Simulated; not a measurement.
Total energies of cis-Zr(NHMe2)2Cl4 (C4H14Cl4N2Zr) from the program at BHLYP-D4/def2-TZVP, gas phase (1 Eh = 27.2114 eV = 2625.5 kJ/mol). The reference geometry is relaxed at r2SCAN-D4/def2-SVP.

Cartesian coordinates in Å:
```
Zr -1.5803 0.5282 0.3564
N -0.2815 -0.5162 -1.5002
C 0.9064 0.1439 -2.0608
C -1.1621 -0.9945 -2.5873
H 0.0186 -1.3563 -0.9956
H 1.6274 0.3904 -1.2679
H 0.6093 1.0836 -2.5455
H 1.4108 -0.5035 -2.8007
H -0.5986 -1.6241 -3.2991
H -1.9892 -1.5757 -2.1597
H -1.5825 -0.1323 -3.1225
Cl -2.4941 1.2608 2.4214
N 0.6733 0.3735 1.4086
C 1.3276 -0.9306 1.5886
C 0.7736 1.1731 2.6481
H 1.1873 0.9017 0.6963
H 1.3627 -1.4844 0.6396
H 0.7509 -1.5336 2.3028
H 2.3598 -0.8109 1.9646
H 1.8251 1.2541 2.9772
H 0.3673 2.1771 2.4700
H 0.1826 0.6936 3.4400
Cl -3.4789 0.7540 -1.0513
Cl -1.7291 -1.8568 0.8369
Cl -0.4866 2.5851 -0.3599
```

```
                 state   geometry  energy (Eh)
      charge 0 singlet  reference  -2158.49873
      charge 1 doublet  reference  -2158.11681
     charge -1 doublet  reference  -2158.52202
free Zr atom (triplet)          –    -46.82314
 free N atom (quartet)          –    -54.59085
 free C atom (triplet)          –    -37.84774
 free H atom (doublet)          –     -0.49854
free Cl atom (doublet)          –   -460.15608
```

In the def2 sets Zr takes a core potential; there is no spin–orbit coupling.

(1) Work out the vertical ionisation energy to the doublet.

(2) Work out the vertical electron affinity, to the doublet.

(3) Give the fundamental gap IE − EA, the Mulliken electronegativity (IE + EA)/2 and the hardness (IE − EA)/2.

(4) What is the binding energy per atom against free atoms?

(1) E(charge 1 doublet) − E(charge 0 singlet) = -2158.11681 − (-2158.49873) = 0.38192 Eh = 10.39 eV. For comparison, −ε of the highest occupied level is 9.52 eV at this level, 0.87 eV less.

(2) E(charge 0 singlet) − E(charge -1 doublet) = -2158.49873 − (-2158.52202) = 0.02329 Eh = 0.63 eV. The basis lacks diffuse functions, which makes affinities too small.

(3) From the values in Eh: IE − EA = 0.38192 − 0.02329 = 0.35863 Eh = 9.76 eV; (IE + EA)/2 = 5.51 eV; (IE − EA)/2 = 4.88 eV. The HOMO–LUMO gap of the same run is 8.58 eV, 1.18 eV smaller than the fundamental gap.

(4) Atoms: 1 × (-46.82314) + 2 × (-54.59085) + 4 × (-37.84774) + 14 × (-0.49854) + 4 × (-460.15608) = -2154.99968 Eh. Binding: -2154.99968 − (-2158.49873) = 3.49905 Eh = 95.21 eV, or 3.81 eV for each of 25 atoms (no zero-point energy, no counterpoise term).

Cost: 3 timed runs behind this (BHLYP-D4/def2-TZVP single point; inputs of 25 atoms) took 41 s to 3.5 min of wall time each, on 6 threads of Intel Xeon at 2.5 GHz. Launch command: `dft run in.yaml --threads 6 --pin off --events-out ev --progress --plain --max-ram 7833MiB`. The hosts were shared, so the times are rough. The program was a development build.
